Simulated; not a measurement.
Reactions of C2H9FSi2 (`CC(F)[SiH2][SiH3]`).

Calculated with an electronic-structure code (gas phase, PBE0-D4/def2-TZVP geometries, no zero-point term in ΔE). CBS: MP2 limit from def2 TZ/QZ plus the TZ coupled-cluster correction, frozen cores. This one scheme is used for every species. Functionals use def2-TZVPP. def2 core potentials past Kr. For Ga, I, Se, Sn, Te outer-core shells are correlated without core-valence functions, which leaves a few kJ/mol of doubt a bond. Scalar relativity is left out up to krypton. One conformer a species, not always the lowest.

| reaction | ωB97M-V (eV) | ωB97X-V (eV) | MP2/CBS(def2) (eV) | CCSD(T)/CBS(def2) (eV) |
| --- | --- | --- | --- | --- |
| `CC(F)[SiH2][SiH3]` + H₂Se → `[SiH3][SiH2][SeH]` + `CCF` | -0.86 | -0.86 | -0.98 | -0.91 |
| `CC(F)[SiH2][SiH3]` + `OCS` → `OCS[SiH3]` + `CC(F)[SiH3]` | -0.63 | -0.58 | -0.70 | -0.61 |
| `CC(F)[SiH2][SiH3]` + `[CH3][Al]([NH2])[OH]` → `[NH2][Al]([OH])[CH2][SiH3]` + `CC(F)[SiH3]` | -0.11 | -0.06 | -0.14 | -0.08 |
| `CC(F)[SiH2][SiH3]` + `[OH][SnH3]` → `C[O][SnH3]` + `FC[SiH2][SiH3]` | 0.74 | 0.71 | 0.80 | 0.75 |
| `CC(F)[SiH2][SiH3]` + `OC([SiH3])S` → `[SiH3]OC([SiH3])S` + `CC(F)[SiH3]` | -1.05 | -0.99 | -1.11 | -1.02 |
| `CC(F)[SiH2][SiH3]` + `B1CN1` → `[SiH3]N1BC1` + `CC(F)[SiH3]` | -0.72 | -0.67 | -0.80 | -0.71 |
| `CC(F)[SiH2][SiH3]` + `CCI` → `[SiH3][SiH2]I` + `CCC(C)F` | -1.35 | -1.36 | -1.40 | -1.34 |
| `CC(F)[SiH2][SiH3]` + H₂Te → `[SiH3][SiH2][TeH]` + `CCF` | -0.84 | -0.85 | -1.04 | -0.94 |
| `CC(F)[SiH2][SiH3]` + `NCS` → `NCS[SiH3]` + `CC(F)[SiH3]` | -0.56 | -0.51 | -0.64 | -0.54 |
| `CC(F)[SiH2][SiH3]` + `[NH2][GaH2]` → `C[CH](F)[GaH][NH2]` + `[SiH3][SiH3]` | 0.11 | 0.10 | 0.04 | 0.04 |

Largest T1 diagnostic: 0.014, for `[NH2][GaH2]`.

Wall times of runs on species here (3 to 14 atoms): PBE0-D4/def2-TZVPP single point (26 runs), 0.25 to 4.7 s each; wB97X-V/def2-TZVPP single point (26 runs), 0.75 to 13 s each; PBE0-D4/def2-TZVP relaxation (26 runs), 1.4 to 50 s each; PBE0-D4/def2-TZVP vibrational analysis (22 runs), 1.5 s to 3.4 min each. They ran on 2 to 4 threads of various AMD EPYC, Arm Neoverse and Intel Xeon processors (where recorded). Some hosts were shared, so the times are rough. The program was a development build.
